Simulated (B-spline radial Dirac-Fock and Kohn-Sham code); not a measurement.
**How the binding energies of Rf⁷⁷⁺ add up**

System: rutherfordium as Rf⁷⁷⁺, configuration [Ar] 3d9 (predicted ground configuration); nuclear rms radius 5.9532 fm (A = 267).

Input of the calculation (task.json; shells as n, l, electrons):

```json
{"items": [{
  "Z": 104,
  "q": 77,
  "cfg": [[1, 0, 2], [2, 0, 2], [2, 1, 6], [3, 0, 2], [3, 1, 6], [3, 2, 9]],
  "A": 267,
  "rrms": 5.9532,
  "do": ["binding"]
}]}
```

Run with: `python xray_run.py task.json out`

Model: Dirac-Fock energy differences between relaxed states, corrected for Breit and QED terms. Program: a B-spline atomic structure program. Electron correlation is not included. Energies are counted from the vacuum level.

All terms are in eV, carry their sign (relaxation lowers the binding energy) and add up to the binding energy; ⟨r⟩ is the mean radius of the orbital in the initial state.

```csv
subshell,−ε (Koopmans),relaxation,Breit,self-energy,vacuum polarisation,binding energy,⟨r⟩ (bohr)
1s,163917.2,-63.21,-738.56,-575.99,175.38,162714.9,0.011
2s,36911.2,-21.13,-99.96,-104.42,31.43,36717.1,0.046
2p1/2,35957.3,-26.84,-165.42,-17.36,6.01,35753.7,0.037
2p3/2,28706.9,-19.39,-78.41,-10.31,-0.71,28598.1,0.048
3s,13581.1,-3.30,-23.83,-25.91,7.93,13536.0,0.119
3p1/2,13161.4,-4.24,-38.47,-5.35,1.76,13115.1,0.110
3p3/2,11328.3,-2.74,-17.76,-3.43,-0.18,11304.2,0.130
3d,10524.5,-3.78,-13.70,0.39,-0.20,10507.2,0.116
```

For the deepest level, K (1s), the Breit terms make up -0.454 % of the binding energy, QED -0.246 % and orbital relaxation -0.039 %.

Spin-orbit splittings: 2p 7155.6 eV, 3p 1810.9 eV.

Going to the tabulated ground configuration of the next ion removes an electron from M4,5 (3d), computed at 10507.2 eV. NIST lists 10360 ± 120 eV as the ionisation energy of this species (theoretical), -147.18 eV from the computed value. Where a p, d or f shell is open in either ion the computed value averages over both j values and all terms, while the table refers to the lowest levels; that difference holds spin-orbit splitting (largest in heavy or highly charged ions), term energies where several electrons share open shells, and correlation, and it can reach 10 % or more.
